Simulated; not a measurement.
Species: Rf I. Configuration: [Rn] 5f14 6d2 7s1 7p1 (not the ground configuration). Method: Dirac Kohn-Sham, PBEsol, spin-unpolarised, spherical densities, point nucleus; open shells are shared between the two j in proportion to 2j + 1; computed with a radial shooting solver on a logarithmic mesh with Libxc functionals.

Unscreened Slater integrals over Kohn-Sham orbitals (eV). Large and small components are both included.

\begin{tabular}{lr}
integral & value \\ \hline
F0(7p3/2,7p3/2) & 4.6036 \\
F2(7p3/2,7p3/2) & 2.4473 \\
F0(7p3/2,7p1/2) & 5.0887 \\
G2(7p3/2,7p1/2) & 2.4418 \\
F0(7p3/2,6d5/2) & 5.5991 \\
F2(7p3/2,6d5/2) & 2.0220 \\
G1(7p3/2,6d5/2) & 1.5268 \\
G3(7p3/2,6d5/2) & 1.0426 \\
F0(7p3/2,6d3/2) & 5.6832 \\
F2(7p3/2,6d3/2) & 1.8767 \\
G1(7p3/2,6d3/2) & 1.2003 \\
G3(7p3/2,6d3/2) & 0.85419 \\
F0(7p1/2,7p1/2) & 5.8313 \\
F0(7p1/2,6d5/2) & 6.7605 \\
G3(7p1/2,6d5/2) & 1.8649 \\
F0(7p1/2,6d3/2) & 6.9171 \\
G1(7p1/2,6d3/2) & 2.5144 \\
F0(6d5/2,6d5/2) & 8.9317 \\
F2(6d5/2,6d5/2) & 4.4552 \\
F4(6d5/2,6d5/2) & 2.8711 \\
F0(6d5/2,6d3/2) & 9.3537 \\
F2(6d5/2,6d3/2) & 4.6688 \\
G2(6d5/2,6d3/2) & 4.6484 \\
G4(6d5/2,6d3/2) & 3.0053 \\
F0(6d3/2,6d3/2) & 9.8387 \\
F2(6d3/2,6d3/2) & 4.9608 \\
\end{tabular}

The run behind this needed 0.26 s on one thread (processor not recorded).
